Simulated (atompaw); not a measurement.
PBE PAW (atompaw) dataset for Sm, scalar-relativistic all-electron reference.

| Property | Result |
| --- | --- |
| Element | Sm |
| Generator | atompaw 4.2.0.5 |
| Type | PAW |
| Functional | PBE |
| Relativity | scalar-relativistic |
| Frozen core | [Kr] 4d10 |
| Valence charge | 16 |
| Reference configuration | 4f5.5 5s2 5p6 5d0.5 6s2 6p0 |
| Partial waves | 5s (bound): rc 1.90 bohr; 6s (bound): rc 2.50 bohr; 5p (bound): rc 1.90 bohr; 6p (bound, empty): rc 3.00 bohr; 5d (bound): rc 2.50 bohr; 5d channel at 4 Ry: rc 2.50 bohr; 4f (bound): rc 1.45 bohr; 4f channel at 0.35 Ry: rc 1.45 bohr |
| Local potential | troulliermartins scheme with l = 4 at 0.5 Ry, radius 2.55 bohr |
| Core correction | smooth core density matched at 2.05 bohr |
| Augmentation charge | sinc compensation charge, radius 2.85 bohr; PAW radius 3.00 bohr; waves and projectors: custom polynom vanderbiltortho |

All-electron outer shells of the reference configuration (PBE, scalar-relativistic, ld1.x):

```
shell  level (eV)  outermost node (bohr)  outermost maximum (bohr)
   4p     -250.77                   0.30                      0.56
   4d     -131.97                   0.28                      0.59
   5s      -44.98                   0.68                      1.25
   5p      -24.62                   0.73                      1.42
   4f       -5.08                      –                      0.61
   6s       -3.81                   1.68                      3.57
   5d       -2.22                   0.83                      2.09
   6p       -1.29                   2.02                      4.82
```

What the tests gave:

* Cutoffs needed: 90 Ry and 140 Ry (the cutoffs (Ry, on a coarse ladder) from which the occupation-weighted sum of valence levels, in a spherical-Bessel basis at the reference potential, stays within 10 and 1 mRy of its value at 400 Ry)
* Ghost test: no extra level below or beside the all-electron valence levels (s, p, d, f tested) (spherical-Bessel basis up to 400 Ry, 20 bohr box)
* Lowest eigenvalue of the overlap operator: 0.56 (p channel)
* Overlap eigenvalues printed by atompaw (projector basis): 0.437, 0.574, 2.53, 5.43, 15, 45.3, 327, 1.34e+03
* Share of each valence orbital outside the PAW sphere: 5s 0 %, 6s 80 %, 5p 3 %, 6p 95 %, 5d 43 %, 4f 1 %

Generation and tests took about 9.6 s on one core of a shared server CPU.
